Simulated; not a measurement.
The numbers below are computed, except where a source is named.
Li III, configuration 1s1.

Level of theory: scalar-relativistic Kohn-Sham, LDA (Slater exchange, Perdew-Wang correlation), spin-unpolarised, spherical densities, point nucleus; without spin polarisation the odd electron is poorly described (a radial shooting solver on a logarithmic mesh with Libxc functionals).

Energy parts (eV):
total: -116.231
kinetic: 115.154
electron-nucleus: -237.477
Hartree: 24.591
exchange-correlation: -18.499

Orbitals (lengths in bohr, moments of r in powers of bohr; r(90%) holds 90 % of the orbital's charge):
orbital  occ.  eigenvalue (eV)  r(90%)   <r^2>
1s          1         -97.4391   0.928  0.3635
2s          0         -18.2040    3.56   6.260
2p          0         -16.8782    3.27   4.944

The highest occupied level is 1s at -97.439 eV. For comparison, the ionisation energy in NIST's Atomic Spectra Database is 122.45 eV (theoretical). In exact Kohn-Sham theory the highest level is minus the ionisation energy, but local and semilocal functionals leave it too shallow, through self-interaction and a potential that decays too fast; potentials with the right tail come closer.

Time and hardware: the run behind this took 0.02 s (wall time) on one thread (processor not recorded).
